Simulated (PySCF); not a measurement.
Bonds (- single, = double, # triple, : aromatic): C1#C2, C2-P3, P3-C4, C4-C5, C4=C6, C6-C7, C7=C8, C8-Si9, C8-P3. C1 carries H10; C5 carries H11, H12, H13; C6 carries H14; C7 carries H15; Si9 carries H16, H17, H18.

Geometry: PBE0-D3(BJ)/def2-SVP; GIAO shifts from PySCF 2.14.0 with density-fitted response routines, gas phase, non-relativistic, averaged over equivalent atoms.

At PBE0/pcSseg-1 (212 basis functions, 38 s wall time on 1 thread of an Arm Neoverse V1, shared host):
```json
{"atoms": "C4", "δ (ppm)": "167.8"}
{"atoms": "C7", "δ (ppm)": "157.9"}
{"atoms": "C6", "δ (ppm)": "141.3"}
{"atoms": "C8", "δ (ppm)": "140.5"}
{"atoms": "C1", "δ (ppm)": "109.4"}
{"atoms": "C2", "δ (ppm)": "76.5"}
{"atoms": "C5", "δ (ppm)": "18.3"}
{"atoms": "P3", "δ (ppm)": "-22.8"}
{"atoms": "Si9", "δ (ppm)": "-73.4"}
{"atoms": "H15", "δ (ppm)": "7.20"}
{"atoms": "H14", "δ (ppm)": "6.72"}
{"atoms": "H16/H17/H18", "δ (ppm)": "4.49"}
{"atoms": "H10", "δ (ppm)": "3.46"}
{"atoms": "H11/H12/H13", "δ (ppm)": "2.43"}
```

δ = σ(ref) − σ, references computed at the same level: TMS for ¹³C (σref 184.41) and ²⁹Si (σref 351.99) and ¹H (σref 31.27); H3PO4 for ³¹P (σref 310.13).

Task: Predict the values at CAM-B3LYP/pcSseg-1 on the same geometry.

Result: 
```tsv
atoms	δ at CAM-B3LYP/pcSseg-1	change
C4	172.3	+4.5
C7	161.2	+3.3
C6	143.3	+2.0
C8	145.6	+5.1
C1	110.1	+0.7
C2	77.8	+1.3
C5	17.1	-1.2
P3	-18.8	+4.0
Si9	-75.6	-2.2
H15	7.11	-0.09
H14	6.60	-0.12
H16/H17/H18	4.37	-0.12
H10	3.34	-0.12
H11/H12/H13	2.36	-0.07
```

Shifts are taken against calculated references (same method and geometry level): TMS for ¹³C (182.45 ppm) and ²⁹Si (343.41 ppm) and ¹H (31.33 ppm); ³¹P (299.17 ppm) against H3PO4.

The largest change is at C8 (unsaturated ring carbon). Cost: 212 basis functions, 50 s wall time on 1 thread of an Arm Neoverse V1, shared host. The order of the carbon signals changes between the two levels.

Experimental scales use liquid or dissolved standards, which lie at an offset from isolated H3PO4.
